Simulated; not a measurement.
```yaml
crystal:
  periodic: [false, false, false]
  atoms:
    - {symbol: W, position_ang: [0.345756, 0.346100, -1.111693]}
    - {symbol: O, position_ang: [-0.199167, 0.316309, 0.957681]}
    - {symbol: C, position_ang: [-0.719246, -0.647087, 1.683507]}
    - {symbol: C, position_ang: [-0.430754, -0.469459, 3.178037]}
    - {symbol: O, position_ang: [-1.367537, -1.603819, 1.258622]}
    - {symbol: H, position_ang: [-0.965798, -1.238099, 3.766193]}
    - {symbol: H, position_ang: [-0.727135, 0.545609, 3.510551]}
    - {symbol: H, position_ang: [0.661398, -0.559387, 3.354126]}
    - {symbol: C, position_ang: [0.302685, 0.315971, -3.121003]}
    - {symbol: O, position_ang: [0.245857, 0.278360, -4.297647]}
    - {symbol: C, position_ang: [2.396389, 0.325043, -0.785536]}
    - {symbol: O, position_ang: [3.574288, 0.307788, -0.701561]}
    - {symbol: C, position_ang: [-1.760669, 0.358300, -1.437412]}
    - {symbol: O, position_ang: [-2.868897, 0.361025, -1.823727]}
    - {symbol: C, position_ang: [0.318635, 2.400435, -1.059269]}
    - {symbol: O, position_ang: [0.311316, 3.574269, -1.067652]}
    - {symbol: C, position_ang: [0.401912, -1.724167, -1.107212]}
    - {symbol: O, position_ang: [0.480967, -2.887191, -1.195997]}
basis:
  gaussian: {orbitals: def2-TZVPD, initial_orbitals: start.molden}
total_charge: -1
magnetization: {spin_polarized: true, initial_magnetization: 2}
hamiltonian: {xc: pbe0, dispersion: d4}
scf: {omitted_lower_state_checks: [starts]}
output: {orbitals: {seedname: orbitals}}
```

The file start.molden holds the orbitals of an earlier run on this structure, at another level or in another basis.

```sh
$ dft run in.yaml --threads 4 --pin off --events-out ev --progress --plain --max-ram 6963MiB
```

(1) Does this run fit into the memory that it is given?

Answers

(1) No. It has 609 basis functions, and the program plans for 13 GiB where 7 GiB are given.

Time and hardware: the PBE0-D4/def2-TZVPD single point behind this (18 atoms in its input) lasted 1.6 s of wall time on 4 threads of Intel Xeon 6975P-C. The host was shared with other jobs. The program was a development build.
